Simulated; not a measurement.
`O[SiH2][NH][AlH2]`. Charge 0, multiplicity 1.

```
atom    x (Å)    y (Å)    z (Å)
  O1   1.1285  -1.4783   1.2105
 Si2   0.0849  -0.2077   1.0776
  N3  -0.5765  -0.1722  -0.4996
 Al4  -0.2609   0.9883  -1.8184
  H5   1.2737  -1.8339   2.0881
  H6   0.7854   1.0882   1.2714
  H7  -0.9663  -0.3717   2.1227
  H8  -1.1875  -0.9494  -0.7191
  H9   0.7187   2.1954  -1.5368
 H10  -1.0000   0.7414  -3.1964
```

**Question.** List the harmonic frequencies (cm⁻¹, unscaled) at PBE0-D4/def2-TZVP. (Best estimate.)

**Answer.** The calculation gave: 58, 159, 163, 180, 312, 490, 539, 596, 608, 725, 761, 789, 830, 867, 944, 969, 977, 1136, 1937, 1953, 2188, 2223, 3584, 3925.

**Question.** Is this a minimum?

**Answer.** Yes, all 24 modes are real.

**Question.** Give the ideal-gas thermochemistry at 298.15 K and 1 bar (rigid rotor, harmonic oscillator; point group C1, symmetry number 1).

**Answer.** Zero-point energy 161.0 kJ/mol; H(298) − E = 182.4 kJ/mol; entropy 345.6 J/(mol·K), of which translation 165.1, rotation 109.8, vibration 70.6; G(298) − E = 79.3 kJ/mol. Modes under 100 cm⁻¹ are hindered rotations or soft bends, so the harmonic entropy is rough.

**Question.** And at 400, 500, 600, 800 and 1000 K?

**Answer.** 
| T (K) | H − E (kJ/mol) | S (J/mol/K) | G − E (kJ/mol) |
| --- | --- | --- | --- |
| 400 | 194.8 | 381.4 | 42.3 |
| 500 | 208.9 | 412.8 | 2.5 |
| 600 | 224.4 | 441.0 | -40.2 |
| 800 | 258.4 | 489.8 | -133.4 |
| 1000 | 295.4 | 531.0 | -235.6 |

Wall times of runs on this molecule (10 atoms): PBE0-D4/def2-TZVP relaxation, 39 s; PBE0-D4/def2-TZVP vibrational analysis, 2.3 min. They ran on 2 threads of AMD EPYC 7B13. The hosts were shared with other jobs. The program was a development build.
